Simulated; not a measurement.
Consider the formal hydrolysis of a Mo–Cl bond: `C[O][Mo](=[O])([Cl])([Cl])[Cl]` + H₂O → `C[O][Mo](=[O])([OH])([Cl])[Cl]` + HCl.

Program: an electronic-structure code. Geometries: PBE0-D4/def2-TZVP. ΔE: electronic, gas phase. CCSD(T)/CBS adds triple-zeta CCSD(T) − MP2 to the extrapolated MP2 energy (def2 sets, frozen cores). This one scheme is used for every species. Functionals use def2-TZVPP. def2 core potentials past Kr. For Mo outer-core shells are correlated without core-valence functions, which leaves a few kJ/mol of doubt a bond. One conformer a species, not always the lowest.

Task: Is it downhill or uphill in electronic energy at CCSD(T)/CBS, and by how much? (Best estimate.)

Result: The calculation gave: Uphill: ΔE = +4.2 kcal/mol.

Task: What do these levels give: LDA (SPW92), BLYP-D4, BHLYP-D4, PBE-QIDH, BLYP, PBE0, CAM-B3LYP, CCSD/def2-SVP, SCS-MP2/def2-TZVPP, CCSD/def2-TZVPP, MP2/CBS(def2), CCSD/CBS(def2)? (Best estimate.)

Result: The calculation gave: LDA (SPW92) 1.8, BLYP-D4 2.2, BHLYP-D4 2.6, PBE-QIDH 4.3, BLYP 1.1, PBE0 2.9, CAM-B3LYP -0.3, CCSD/def2-SVP -0.5, SCS-MP2/def2-TZVPP 4.6, CCSD/def2-TZVPP 1.5, MP2/CBS(def2) 8.5, CCSD/CBS(def2) 3.6 kcal/mol.

Largest T1 diagnostic among the species: 0.025, so the coupled-cluster value is less sure than usual.

The D4 term adds +1.0 kcal/mol with B3LYP and +0.5 kcal/mol with PBE0; it sums over pairs of atoms, weighted by their polarisabilities, and B3LYP, whose exchange is more repulsive, gets the larger term. In def2-TZVPP, CCSD(T) changes the Hartree–Fock value by +1.6 kcal/mol (the triples alone add +0.6 kcal/mol) and MP2 changes it by +5.9 kcal/mol.

B3LYP here is the variant with VWN-RPA as its local correlation; programs differ in this.

Wall-clock times of runs on species here (2 to 11 atoms): BHLYP-D4/def2-TZVPP single point (4 runs), 0.25 to 10 s each on 2 threads, plus one NVIDIA H100 GPU for 2 of the runs; PBE0-D4/def2-TZVP vibrational analysis (4 runs), 0.8 s to 1.9 min each on 2 threads, plus one NVIDIA H100 GPU for 2 of the runs. The processor was AMD EPYC 7R13 (where recorded). Some hosts and some GPUs were shared with other jobs. The program was a development build.
